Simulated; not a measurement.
C3H9EuS3⁻, that is Eu(SMe)3 with one electron more. The state is a octet with charge -1. Geometry PBE0-D4/def2-SVP, that of the neutral septet; atoms count from 1.

| atom | x (Å) | y (Å) | z (Å) |
| --- | --- | --- | --- |
| Eu1 | 0.381 | -0.088 | -1.455 |
| S2 | 2.313 | -1.393 | -0.060 |
| C3 | 1.109 | -1.262 | 1.299 |
| H4 | 0.360 | -0.448 | 1.160 |
| H5 | 1.627 | -1.040 | 2.242 |
| H6 | 0.559 | -2.207 | 1.415 |
| S7 | -1.510 | -1.818 | -2.262 |
| C8 | -2.615 | -0.868 | -1.168 |
| H9 | -2.105 | -0.086 | -0.560 |
| H10 | -3.121 | -1.545 | -0.465 |
| H11 | -3.382 | -0.346 | -1.759 |
| S12 | -0.373 | 2.116 | -0.094 |
| C13 | 1.389 | 2.231 | 0.346 |
| H14 | 1.986 | 1.321 | 0.083 |
| H15 | 1.513 | 2.349 | 1.433 |
| H16 | 1.869 | 3.086 | -0.155 |

In the def2 sets Eu takes a core potential; there is no spin–orbit coupling. With an open 4f shell the SCF may have ended on a state above the lowest.

Estimate the Mulliken populations from the PBE0/def2-TZVP orbitals of the program.


```csv
atom,charge (e),spin (α − β),d electrons
Eu1,0.76,7.09,10.71
S2,-0.62,-0.03,–
C3,-0.35,0.00,–
H4,0.15,0.00,–
H5,0.11,0.00,–
H6,0.13,0.00,–
S7,-0.62,-0.03,–
C8,-0.34,0.00,–
H9,0.13,0.00,–
H10,0.11,0.00,–
H11,0.11,0.00,–
S12,-0.59,-0.03,–
C13,-0.35,0.00,–
H14,0.14,0.00,–
H15,0.11,0.00,–
H16,0.11,0.00,–
```
Mulliken values and Mayer orders depend strongly on the basis.

Where does the spin sit?

Summed by element: Eu 7.09, S -0.09, C 0.00, H 0.00, of 7 unpaired in all. Largest on single atoms: Eu1 7.09, S12 -0.03, S7 -0.03.

And the Mayer bond orders between bonded heavy atoms (over 0.3)?

Eu1–S2 0.63 (2.72 Å); Eu1–S7 0.67 (2.69 Å); Eu1–S12 0.68 (2.70 Å); S2–C3 1.06 (1.82 Å); S7–C8 1.06 (1.82 Å); S12–C13 1.05 (1.82 Å).
